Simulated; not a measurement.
Reaction (redistribution): `CB([SiH3])BS` + `C=C(F)BC` → `CBB(C)[SiH3]` + `C=C(F)BS`

Isolated molecules relaxed with PBE0-D4/def2-TZVP; ΔE leaves out vibrations. CCSD(T)/CBS adds triple-zeta CCSD(T) − MP2 to the extrapolated MP2 energy (def2 sets, frozen cores). Functionals use def2-TZVPP. B3LYP here is the variant with VWN-RPA as its local correlation; programs differ in this. Each species was taken in one conformer, which may not be the lowest.

| level | ΔE (eV) |
| --- | --- |
| B2PLYP | 0.04 |
| B3LYP | 0.03 |
| HF/def2-TZVPP | 0.09 |
| MP2/def2-TZVPP | 0.06 |
| SCS-MP2/def2-TZVPP | 0.06 |
| CCSD(T)/def2-TZVPP | 0.06 |
| MP2/CBS(def2) | 0.06 |
| CCSD/CBS(def2) | 0.07 |

(1) What does CCSD(T)/CBS give? (An estimate is asked.)

Largest T1 diagnostic among the species: 0.014.

Answers

(1) The calculation gave: +0.06 eV. The listed levels differ from it by -0.02, -0.03, 0.03, 0.00, 0.00, 0.00, 0.00, 0.01 eV.

In def2-TZVPP, CCSD(T) changes the Hartree–Fock value by −0.03 eV (the triples alone add −0.00 eV) and MP2 changes it by −0.04 eV.

CCSD(T)/CBS has its own doubt, a few kJ/mol and more with outer-core shells, so smaller differences from it don't rank the levels.

Wall-clock times of runs on species here (9 to 15 atoms): PBE0-D4/def2-TZVPP single point (4 runs), 1.1 to 4.3 s each; CCSD(T)/def2-TZVPP single point (4 runs), 29 s to 17 min each. They ran on 2 to 4 threads of various Arm Neoverse and Intel Xeon processors. The hosts were shared, so the times are rough. The program was a development build.
